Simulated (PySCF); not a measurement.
# Two-component Hartree-Fock for Md⁷⁸⁺ (mendelevium, charge +78)

Start: [Ar] 3d5; 3d3/2 filled at m_j = -3/2, -1/2, +1/2, +3/2; 3d5/2 filled at m_j = +5/2. Calculated with PySCF 2.14 in an even-tempered Gaussian basis (15 s from 31 bohr⁻², ratio 2.8; 13 p from 41 bohr⁻², ratio 2.8; 8 d from 41 bohr⁻², ratio 2.8; 3 f from 130 bohr⁻², ratio 3): generalised Hartree-Fock with the X2C-1e Hamiltonian and a Gaussian nucleus; one run each with spin-orbit coupling (SO) switched off, then screened by Boettger's factors.

```json
{"spinor shell": "1s1/2", "electrons": "2", "ε, spin-free (eV)": "-153010.0", "ε, screened SO (eV)": "-152852.8", "weight of nominal j (screened SO)": "1.000", "rms radius, screened SO (bohr)": "0.0131"}
{"spinor shell": "2s1/2", "electrons": "2", "ε, spin-free (eV)": "-34906.6", "ε, screened SO (eV)": "-34849.6", "weight of nominal j (screened SO)": "1.000", "rms radius, screened SO (bohr)": "0.0531"}
{"spinor shell": "2p1/2", "electrons": "2", "ε, spin-free (eV)": "-29281.5", "ε, screened SO (eV)": "-33960.9", "weight of nominal j (screened SO)": "1.000", "rms radius, screened SO (bohr)": "0.0441"}
{"spinor shell": "2p3/2", "electrons": "4", "ε, spin-free (eV)": "-29281.5", "ε, screened SO (eV)": "-27727.0", "weight of nominal j (screened SO)": "1.000", "rms radius, screened SO (bohr)": "0.0546"}
{"spinor shell": "3s1/2", "electrons": "2", "ε, spin-free (eV)": "-13215.7", "ε, screened SO (eV)": "-13197.8", "weight of nominal j (screened SO)": "1.000", "rms radius, screened SO (bohr)": "0.133"}
{"spinor shell": "3p1/2", "electrons": "2", "ε, spin-free (eV)": "-11616.7", "ε, screened SO (eV)": "-12844.8", "weight of nominal j (screened SO)": "1.000", "rms radius, screened SO (bohr)": "0.125"}
{"spinor shell": "3p3/2", "electrons": "4", "ε, spin-free (eV)": "-11616.7", "ε, screened SO (eV)": "-11191.5", "weight of nominal j (screened SO)": "1.000", "rms radius, screened SO (bohr)": "0.145"}
{"spinor shell": "3d3/2", "electrons": "4", "ε, spin-free (eV)": "-10580.9", "ε, screened SO (eV)": "-10739.3", "weight of nominal j (screened SO)": "0.999", "rms radius, screened SO (bohr)": "0.122"}
{"spinor shell": "3d5/2", "electrons": "1", "ε, spin-free (eV)": "-10580.9", "ε, screened SO (eV)": "-10415.5", "weight of nominal j (screened SO)": "1.000", "rms radius, screened SO (bohr)": "0.127"}
```

| quantity | spin-free | screened SO |
| --- | --- | --- |
| E (hartree) | -28575.49225 | -28754.05049 |
| M_J | 5/2 | 5/2 |
| ⟨J²⟩ | 8.750 | 8.751 |
| ⟨L²⟩ | 0.000 | 7.499 |
| ⟨S²⟩ | 8.750 | 2.703 |

Each row is a mean over spinors that exchange with the open shell spreads, by up to 40.360 eV (3p3/2).

Breit and QED terms are absent; they matter most for the inner s and p1/2 levels.

Densities and radii are taken from the X2C orbitals without a picture-change correction, which distorts them close to the nucleus.

Without spin-orbit coupling the j labels of p, d and f shells carry no meaning; the spin-free column gives the mean over the occupied spinors of each nl shell.

Run times: of two timed runs behind this, the shorter took 7.9 s of wall time and the longer 17 s, on one thread of Arm Neoverse N1. The hosts were shared, so the times are rough. Work shared with other runs, such as the integrals, isn't counted.
